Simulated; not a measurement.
Values are calculated unless marked as measured or tabulated.
Problem. The plutonium ion Pu4+ is in [Rn] 5f4. Level of theory: scalar-relativistic Kohn-Sham, PBEsol, spin-polarised, spherical densities, finite nucleus; Fermi nuclear charge, rms radius of each element as measured or else 0.836 A^(1/3) + 0.57 fm (a radial shooting solver on a logarithmic mesh with Libxc functionals). Open shells are filled with parallel spins first. One electron is removed from 6s, 5f, 5d, 6p in turn, with full relaxation. Which removal costs least, and what does each cost?

Solution. 5f 52.118 eV; 6p 65.977 eV; 6s 95.247 eV; 5d 157.80 eV. The 5f electron leaves first.

Time and hardware: 5 timed runs behind this took 0.34 to 0.35 s of wall time each (median 0.34 s), on one thread (processor not recorded).
